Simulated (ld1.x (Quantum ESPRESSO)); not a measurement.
How hard is this Th TM potential?

Th (Z = 90), norm-conserving Troullier–Martins (Kleinman–Bylander form), made with ld1.x (Quantum ESPRESSO) 7.5 (LDA (PZ), scalar-relativistic). Core [Rn], reference 5f0 6d2 7s2 7p0. Waves: 7s (bound): rc 3.70 bohr; 7p (bound, empty): rc 4.20 bohr; 6d (bound): rc 3.65 bohr; 5f (bound, empty): rc 1.15 bohr. Local part: all-electron potential smoothed inside 1.55 bohr (lloc = -1). Core correction: a·sin(br)/r model core inside 0.65 bohr.

The pseudo-atom Hamiltonian at the reference potential is diagonalised in spherical Bessel functions j_l(qr) that vanish at 20 bohr, with q² up to the cutoff. All-electron valence levels (Ry): 7s -0.3361, 7p -0.0983, 6d -0.2360, 5f -0.2931.

Problem. How do the lowest levels (Ry) of each channel move with the cutoff, and are there ghosts?

Solution.

| cutoff (Ry) | s #1 | s #2 | s #3 | s #4 | p #1 | p #2 | d #1 | d #2 | f #1 | Σ f·Δε (mRy) |
| --- | --- | --- | --- | --- | --- | --- | --- | --- | --- | --- |
| 8 | -11.1646 | -0.3358 | 0.0009 | 0.1127 | -3.7151 | -0.0982 | -0.2337 | 0.0497 | 0.0962 | 5.2 |
| 10 | -12.3898 | -0.3361 | 0.0009 | 0.1124 | -4.6893 | -0.0982 | -0.2357 | 0.0496 | 0.0961 | 0.7 |
| 12 | -13.3009 | -0.3361 | 0.0006 | 0.1114 | -5.5384 | -0.0982 | -0.2360 | 0.0495 | 0.0959 | 0.1 |
| 15 | -13.9784 | -0.3361 | -0.0027 | 0.0871 | -6.5960 | -0.0982 | -0.2360 | 0.0495 | 0.0957 | 0.0 |
| 400 | -15.5981 | -2.4189 | -0.3361 | 0.0013 | -8.5543 | -0.0982 | -0.2361 | 0.0495 | -0.2930 | 0.0 |

Result: ghost states, extra bound levels that the all-electron valence spectrum of the same l lacks: s at -212.2 eV, p at -116.4 eV, s at -32.9 eV (a true bound ghost makes a file unfit for plane-wave use); 10 mRy is reached at 8 Ry and 1 mRy at 10 Ry.

The cutoffs count occupied waves only; the empty 5f level needs 110 Ry at the loose tolerance. 2 of 9 tests not solved or not reliable.

Run time: the run behind this took 3.7 s of wall time on one thread (processor not recorded).
